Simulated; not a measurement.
C4H10F3InO⁺, that is In(OEt2)F3 with one electron fewer, relaxed as a doublet with UKS PBE-D4/def2-SVP, starting from the PBE-D4/def2-SVP geometry of the neutral singlet. Force threshold 0.02 eV/Å.

In the def2 sets In takes a core potential; there is no spin–orbit coupling.

Start:

```xyz
19

In   -2.358   -0.470   -0.366
O    -0.207    0.077    0.112
C     0.739   -0.768   -0.610
C     0.706   -2.156   -0.003
C     0.028    1.514    0.021
C     1.090    1.966    1.005
H     1.744   -0.308   -0.518
H     0.439   -0.770   -1.681
H     1.090   -2.145    1.037
H    -0.326   -2.565    0.022
H     1.335   -2.842   -0.604
H     0.288    1.766   -1.030
H    -0.958    1.965    0.253
H     2.083    1.520    0.792
H     1.202    3.067    0.946
H     0.801    1.703    2.041
F    -2.007   -0.510   -2.317
F    -3.104    1.195    0.407
F    -2.584   -2.238    0.491
```

```tsv
step	energy (eV)	largest force component (eV/Å)	SCF passes
1	-19648.4200	1.566	64
2	-19648.6393	0.854	47
3	-19648.7710	0.801	40
4	-19648.8746	0.702	34
5	-19648.9928	1.022	32
6	-19649.0923	0.936	29
7	-19649.1623	0.581	26
8	-19649.2108	0.705	28
9	-19649.2776	0.304	23
10 (rejected)	-19649.2767	0.553	23
11	-19649.2949	0.252	22
12	-19649.3022	0.080	22
13	-19649.3055	0.122	23
14	-19649.3068	0.028	23
15	-19649.3068	0.048	17
16	-19649.3071	0.027	23
17	-19649.3072	0.011	16
```

Force components are those of the run's own axes.

End:

```xyz
19

In   -2.428   -0.471   -0.149
O    -0.220    0.145    0.108
C     0.628   -0.714   -0.591
C     0.769   -2.088   -0.042
C     0.104    1.609    0.097
C     1.096    1.928    1.187
H     1.482   -0.196   -1.067
H    -0.480   -0.988   -1.804
H     1.432   -2.063    0.857
H    -0.197   -2.533    0.281
H     1.248   -2.756   -0.784
H     0.475    1.844   -0.922
H    -0.878    2.100    0.235
H     2.065    1.413    1.034
H     1.293    3.019    1.170
H     0.701    1.672    2.189
F    -1.475   -1.023   -2.086
F    -3.096    1.332   -0.367
F    -2.521   -2.230    0.653
```

Bonds lost: C3–H8 (atoms count from 1). Bonds formed: H8–F17 (atoms count from 1).

No frequencies were taken in this run, so the end may be a saddle point.

It took 25 s on 2 threads of AMD EPYC 7R13 on a shared host and a share (18 GiB) of an NVIDIA H100 80GB HBM3, peak host memory 0.86 GiB.
